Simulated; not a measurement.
Geometry optimisation, RKS PBE0-D4/STO-3G.

Input file:

```yaml
crystal:
  periodic: [false, false, false]
  atoms:
    - { symbol: B, position_ang: [-0.1526, 1.8745, 0.4468] }
    - { symbol: Si, position_ang: [0.4735, 0.1005, 0.4423] }
    - { symbol: O, position_ang: [0.1225, -0.6192, 1.9518] }
    - { symbol: Si, position_ang: [-0.4575, -1.0524, -1.1752] }
    - { symbol: Cl, position_ang: [2.5443, 0.123, 0.0807] }
    - { symbol: H, position_ang: [-0.739, 2.3691, 1.3913] }
    - { symbol: H, position_ang: [-0.0541, 2.5904, -0.5269] }
    - { symbol: H, position_ang: [-0.88292, -0.66254, 1.95668] }
    - { symbol: H, position_ang: [-1.9778, -1.0585, -0.8878] }
    - { symbol: H, position_ang: [-0.2513, -0.4331, -2.4478] }
    - { symbol: H, position_ang: [-0.0286, -2.4406, -1.1485] }
basis:
  gaussian: { orbitals: STO-3G }
hamiltonian:
  xc: pbe0
  dispersion: d4
relax:
  f_tol: 0.015
  max_steps: 40
output:
  orbitals: {}
```

Command:

```bash
$ dft run input.yaml --threads 1 --pin off --max-ram 2048MiB --backend cpu --events-out ev --progress --plain --runs-dir out
```

Problem. Where does it end, and by what steps?

Solution. It did not converge within its limit. Limits of this set-up: minimal basis. After 39 steps the energy has fallen by 1.197 eV; Cl5 moved furthest, 1.08 Å. Joined: B1–Cl5.

```
step  energy less start (eV)  largest force component (eV/Å)  accepted
   0                  0.0000                           3.322       yes
   2                 -0.4390                           0.493       yes
   4                 -0.4699                           0.226       yes
   6                 -0.4868                           0.311       yes
   8                 -0.5327                           0.269       yes
  10                 -0.4817                           2.650        no
  12                 -0.6274                           0.309       yes
  14                 -0.6493                           0.899       yes
  16                 -0.6720                           0.323       yes
  18                 -0.6791                           0.097       yes
  20                 -0.6772                           0.604        no
  22                 -0.6908                           0.174       yes
  24                 -0.6945                           0.160       yes
  26                 -0.7013                           0.218       yes
  28                 -0.7134                           0.494       yes
  30                 -0.8522                           0.659       yes
  32                 -1.1263                           0.646       yes
  34                 -1.1681                           0.539       yes
  36                 -1.1955                           0.131       yes
  38                 -1.1968                           0.016       yes
  39                 -1.1969                           0.044       yes
```

```xyz
11
Properties=species:S:1:pos:R:3
B 0.124 1.941 0.538
Si -0.314 0.065 0.416
O -0.304 -0.925 1.772
Si -0.599 -1.276 -1.376
Cl 1.856 0.939 0.218
H 0.161 2.410 1.605
H -0.092 2.624 -0.380
H -0.223 -0.308 2.572
H -2.007 -1.558 -1.529
H -0.119 -0.603 -2.557
H 0.113 -2.518 -1.196
```

The run took 5.4 min on 1 CPU thread of a shared host.
